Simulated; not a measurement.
Results of a calculation; reference values are marked as such.
Cm43+, 53 electrons, occupied as [Kr] 4d10 4f7.

Level of theory: scalar-relativistic Kohn-Sham, LDA (Slater exchange, VWN5 correlation), spin-polarised, spherical densities, finite nucleus; open shells are filled with parallel spins first (spin-orbit coupling, left out, can overturn this in heavy ions); Fermi nuclear charge, rms radius 5.8153 fm (a radial shooting solver on a logarithmic mesh with Libxc functionals).

Energy parts (eV):
| part | energy |
|---|---|
| total | -818510.33 |
| kinetic | 984479.44 |
| electron-nucleus | -1993083.89 |
| Hartree | 201594.24 |
| exchange-correlation | -11500.12 |

Orbitals (lengths in bohr, moments of r in powers of bohr; r(max) is where P^2 peaks; r(90%) holds 90 % of the orbital's charge):
orbital	occ.	eigenvalue (eV)	r(90%)	r(max)	<1/r>	<r^4>
1s down	1	-130381.7	0.0238	0.007518	132.5	1.560e-07
1s up	1	-130381.7	0.0238	0.007518	132.5	1.560e-07
2s up	1	-26215.48	0.0841	0.04522	31.27	0.00002089
2s down	1	-26214.77	0.0841	0.04522	31.27	0.00002088
2p up	3	-21784.26	0.0830	0.03909	25.51	0.00001983
2p down	3	-21783.60	0.0829	0.03909	25.51	0.00001982
3s up	1	-7999.275	0.203	0.1282	11.52	0.0007238
3s down	1	-7987.770	0.203	0.1281	11.54	0.0007214
3p up	3	-6777.929	0.214	0.1319	9.921	0.0008836
3p down	3	-6765.700	0.214	0.1318	9.934	0.0008802
3d up	5	-5789.932	0.201	0.1079	9.156	0.0006795
3d down	5	-5780.180	0.201	0.1078	9.168	0.0006756
4s up	1	-3250.920	0.411	0.2796	5.250	0.01245
4s down	1	-3235.066	0.412	0.2798	5.239	0.01251
4p up	3	-2831.026	0.442	0.2984	4.626	0.01656
4p down	3	-2816.386	0.443	0.2986	4.615	0.01668
4d up	5	-2446.270	0.456	0.2970	4.249	0.01839
4d down	5	-2431.791	0.458	0.2973	4.236	0.01856
4f up	7	-2074.034	0.438	0.2480	3.967	0.01512
4f down	0	-2057.085	0.440	0.2485	3.958	0.01537

The highest occupied level is 4f up at -2074.0 eV. The density falls to 0.001 e/bohr^3 at r = 0.93 bohr. The spin density at the nucleus is -186.0 e/bohr^3 (1s -0.1, 2s -55.6, 3s -334.4, 4s 204.0). The electron density at the nucleus is 9.59e+06 e/bohr^3 (large components only). For comparison, the ionisation energy in NIST's Atomic Spectra Database is 2060 eV (theoretical). In exact Kohn-Sham theory the highest level is minus the ionisation energy, but local and semilocal functionals leave it too shallow, through self-interaction and a potential that decays too fast; potentials with the right tail come closer. Summed over all electrons, <r^2> = 3.046 bohr^2, which gives a Langevin (diamagnetic) susceptibility term of -2.41 x 10^-6 cm^3/mol.

The calculation behind this needed 0.19 s on one thread (processor not recorded).
